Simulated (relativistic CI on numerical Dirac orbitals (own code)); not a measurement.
# Electric-dipole lines of No XLV

These numbers are calculated, not measured: Dirac-Coulomb-Breit CI, KLI orbitals optimised for each configuration, model QED (radiative potential, 1s self-energy scaled to tabulated hydrogen-like ionisation energies), unscaled Slater integrals (own radial code, finite nucleus).

CI space (outside the closed core [Ar] 3d10): 4s2.4p6.4d10.4f12, 4s2.4p6.4d9.4f13, 4s2.4p6.4d10.4f11.5s, 4s2.4p6.4d8.4f14, 4s2.4p6.4d10.4f10.5s2, 4s2.4p6.4d10.4f11.5p, 4s2.4p5.4d10.4f13, 4s2.4p6.4d10.4f10.5s.5p, 4s2.4p6.4d10.4f11.5d, 4s2.4p6.4d9.4f12.5s, 4s2.4p6.4d10.4f10.5p2, 4s2.4p6.4d10.4f10.5s.5d, 4s2.4p6.4d9.4f11.5s2, 4s2.4p4.4d10.4f14, 4s.4p6.4d10.4f13, 4s2.4p6.4d8.4f13.5s, 4s2.4p6.4d10.4f11.5f, 4s2.4p6.4d9.4f12.5p, 4s2.4p5.4d9.4f14, 4s2.4p6.4d10.4f11.6s, 4s2.4p6.4d10.4f11.5g, 4s2.4p6.4d10.4f11.6p, 4s2.4p6.4d8.4f13.5d, 4s2.4p6.4d10.4f11.6d, 4s2.4p5.4d10.4f12.5s, 4p6.4d10.4f14, 4s.4p6.4d9.4f14, 4s2.4p6.4d10.4f11.7s, 4s2.4p4.4d10.4f13.5s, 4s.4p6.4d10.4f12.5s, 4s.4p5.4d10.4f14, 4s.4p5.4d10.4f13.5s, 4p6.4d10.4f13.5s, 4s.4p6.4d10.4f12.6s. Levels of other configurations are missing.

```
λ vac (nm)                            Lower                             Upper   A (s⁻¹)        gf  Branching (%)
    2.4683      4s2.4p6.4d10.4f12 3H_4 [11]      4s2.4p6.4d9.4f13 3G°_3 [196]  6.34e+12  4.05e+00           92.8
    2.4958       4s2.4p6.4d10.4f12 1I_6 [9]      4s2.4p6.4d9.4f13 1H°_5 [194]  6.11e+12  6.28e+00           90.8
    2.5005       4s2.4p6.4d10.4f12 1G_4 [6]      4s2.4p6.4d9.4f13 3D°_3 [191]  2.53e+12  1.66e+00           51.1
    2.5090       4s2.4p6.4d10.4f12 3H_5 [5]      4s2.4p6.4d9.4f13 3G°_4 [190]  3.63e+12  3.08e+00           69.9
    2.5574      4s2.4p6.4d10.4f12 1D_2 [12]      4s2.4p6.4d9.4f13 3F°_2 [195]  3.47e+12  1.70e+00           98.8
    2.7867       4s2.4p6.4d10.4f12 3H_6 [1]      4s2.4p6.4d9.4f13 3G°_5 [122]  4.73e+12  6.06e+00           95.8
    2.7927       4s2.4p6.4d10.4f12 3F_4 [2]      4s2.4p6.4d9.4f13 3D°_3 [124]  3.23e+12  2.65e+00           83.4
    2.8411       4s2.4p6.4d10.4f12 1G_4 [6]      4s2.4p6.4d9.4f13 3F°_3 [147]  1.94e+12  1.64e+00           57.5
    2.8445       4s2.4p6.4d10.4f12 3H_5 [5]      4s2.4p6.4d9.4f13 3G°_4 [144]  1.98e+12  2.16e+00           66.4
    2.8750       4s2.4p6.4d10.4f12 1I_6 [9]      4s2.4p6.4d9.4f13 3H°_5 [152]  1.45e+12  1.98e+00           58.4
    2.8885       4s2.4p6.4d10.4f12 1D_2 [3]      4s2.4p6.4d9.4f13 1D°_2 [112]  2.59e+12  1.62e+00           97.5
    2.9009       4s2.4p6.4d10.4f12 3F_4 [2]      4s2.4p6.4d9.4f13 3F°_4 [105]  1.89e+12  2.14e+00           95.9
    2.9017       4s2.4p6.4d10.4f12 3H_6 [1]      4s2.4p6.4d9.4f13 3H°_6 [104]  8.11e+11  1.33e+00           92.9
    4.1607   4s2.4p6.4d10.4f11.5p 3K_8 [97]  4s2.4p6.4d10.4f11.5d 3L°_9 [396]  2.35e+12  1.16e+01           97.6
    4.8736  4s2.4p6.4d10.4f11.5s 3L°_9 [49]   4s2.4p6.4d10.4f11.5p 3L_9 [275]  8.73e+11  5.90e+00           64.4
    4.8944  4s2.4p6.4d10.4f11.5s 3H°_6 [18]   4s2.4p6.4d10.4f11.5p 3H_6 [210]  5.86e+11  2.73e+00           44.2
    4.8971  4s2.4p6.4d10.4f11.5s 3K°_8 [35]   4s2.4p6.4d10.4f11.5p 3K_8 [245]  7.79e+11  4.76e+00           59.2
    4.9072  4s2.4p6.4d10.4f11.5s 5I°_8 [14]   4s2.4p6.4d10.4f11.5p 5I_8 [200]  8.03e+11  4.93e+00           62.2
    4.9106  4s2.4p6.4d10.4f11.5s 3F°_4 [24]   4s2.4p6.4d10.4f11.5p 3G_5 [218]  1.23e+12  4.90e+00           92.7
    4.9145  4s2.4p6.4d10.4f11.5s 3H°_6 [18]   4s2.4p6.4d10.4f11.5p 3I_7 [208]  1.21e+12  6.55e+00           90.0
    4.9195  4s2.4p6.4d10.4f11.5s 3P°_2 [20]   4s2.4p6.4d10.4f11.5p 3D_3 [211]  1.17e+12  2.98e+00           91.8
    4.9218  4s2.4p6.4d10.4f11.5s 5G°_5 [38]   4s2.4p6.4d10.4f11.5p 5H_6 [248]  1.16e+12  5.50e+00           87.5
    4.9222  4s2.4p6.4d10.4f11.5s 5I°_7 [26]   4s2.4p6.4d10.4f11.5p 5I_7 [224]  7.79e+11  4.25e+00           60.3
    4.9291  4s2.4p6.4d10.4f11.5s 1H°_5 [19]   4s2.4p6.4d10.4f11.5p 3G_4 [209]  1.03e+12  3.39e+00           83.3
    4.9303  4s2.4p6.4d10.4f11.5s 3F°_4 [17]   4s2.4p6.4d10.4f11.5p 1F_3 [205]  1.16e+12  2.97e+00           94.1
    4.9368  4s2.4p6.4d10.4f11.5s 3G°_5 [16]   4s2.4p6.4d10.4f11.5p 3H_6 [203]  1.00e+12  4.77e+00           78.6
    4.9370  4s2.4p6.4d10.4f11.5s 5G°_6 [30]   4s2.4p6.4d10.4f11.5p 5H_7 [231]  1.18e+12  6.49e+00           90.3
    4.9413  4s2.4p6.4d10.4f11.5s 5I°_6 [59]   4s2.4p6.4d10.4f11.5p 5K_7 [286]  1.30e+12  7.16e+00           98.8
    4.9425  4s2.4p6.4d10.4f11.5s 5F°_5 [28]   4s2.4p6.4d10.4f11.5p 5G_6 [227]  9.43e+11  4.49e+00           73.7
    4.9437  4s2.4p6.4d10.4f11.5s 5I°_8 [14]   4s2.4p6.4d10.4f11.5p 5K_9 [198]  1.32e+12  9.16e+00          100.0
    4.9464  4s2.4p6.4d10.4f11.5s 5I°_7 [26]   4s2.4p6.4d10.4f11.5p 5K_8 [220]  1.31e+12  8.15e+00           99.3
    4.9476  4s2.4p6.4d10.4f11.5s 1H°_5 [19]   4s2.4p6.4d10.4f11.5p 3G_5 [207]  7.86e+11  3.17e+00           63.6
    4.9477  4s2.4p6.4d10.4f11.5s 3G°_5 [16]   4s2.4p6.4d10.4f11.5p 3G_5 [202]  6.60e+11  2.66e+00           53.0
    4.9478  4s2.4p6.4d10.4f11.5s 3F°_4 [17]   4s2.4p6.4d10.4f11.5p 3F_4 [204]  7.74e+11  2.56e+00           63.2
    4.9505  4s2.4p6.4d10.4f11.5s 5I°_6 [27]   4s2.4p6.4d10.4f11.5p 5H_6 [222]  8.28e+11  3.96e+00           67.0
    4.9523  4s2.4p6.4d10.4f11.5s 5I°_6 [27]   4s2.4p6.4d10.4f11.5p 3H_5 [221]  1.12e+12  4.52e+00           92.7
    4.9531  4s2.4p6.4d10.4f11.5s 3D°_3 [22]   4s2.4p6.4d10.4f11.5p 3F_4 [215]  1.10e+12  3.65e+00           87.9
    4.9540  4s2.4p6.4d10.4f11.5s 3I°_7 [15]   4s2.4p6.4d10.4f11.5p 3I_7 [201]  8.22e+11  4.54e+00           66.5
    4.9562  4s2.4p6.4d10.4f11.5s 3I°_7 [15]   4s2.4p6.4d10.4f11.5p 5I_8 [200]  4.86e+11  3.05e+00           37.7
    4.9579  4s2.4p6.4d10.4f11.5s 3K°_7 [69]   4s2.4p6.4d10.4f11.5p 3K_8 [301]  1.29e+12  8.05e+00           98.0
    4.9614  4s2.4p6.4d10.4f11.5s 3I°_7 [15]   4s2.4p6.4d10.4f11.5p 3H_6 [199]  1.16e+12  5.57e+00           97.2
    4.9616  4s2.4p6.4d10.4f11.5s 3K°_8 [35]   4s2.4p6.4d10.4f11.5p 3L_9 [234]  1.30e+12  9.11e+00           99.4
    4.9618  4s2.4p6.4d10.4f11.5s 3I°_7 [44]   4s2.4p6.4d10.4f11.5p 3K_8 [254]  1.04e+12  6.55e+00           80.4
    4.9822  4s2.4p6.4d10.4f11.5s 3L°_9 [49]  4s2.4p6.4d10.4f11.5p 3M_10 [256]  1.29e+12  1.01e+01          100.0
    4.9833  4s2.4p6.4d10.4f11.5s 1L°_8 [75]   4s2.4p6.4d10.4f11.5p 3M_9 [314]  1.29e+12  9.14e+00           99.8
```

Terms are leading LS components. Brackets give the number of a level in order of energy, since labels repeat. The list gives strong lines, with weight on those to low levels, without lines whose two gauges differ by over a factor of 2.5, among the lowest 400 of 9960 levels, so that lines to higher ones, which can be the strongest, are missing. Levels whose partners in the same complex of configurations lie outside the list can be far off, and so can their lines. Rates are taken at the computed energies, electric ones in the length gauge.

At this charge energies of transitions that change n are usually good to better than 1 %, and those within a shell (Δn = 0) to a few per cent.

From the table, what is the radiative lifetime of 4s2.4p6.4d10.4f11.5p 5I_8?

The listed rates from this level add up to about 1.29e+12 s⁻¹, 100 % of its decay; with all channels τ = 7.74e-13 s.

LS names give the leading component of a level, which can be under half, so a name can repeat, a term be missing and a line seem to break the LS rules.

The calculation behind this took 9.5 s (wall time) on one thread (processor not recorded).
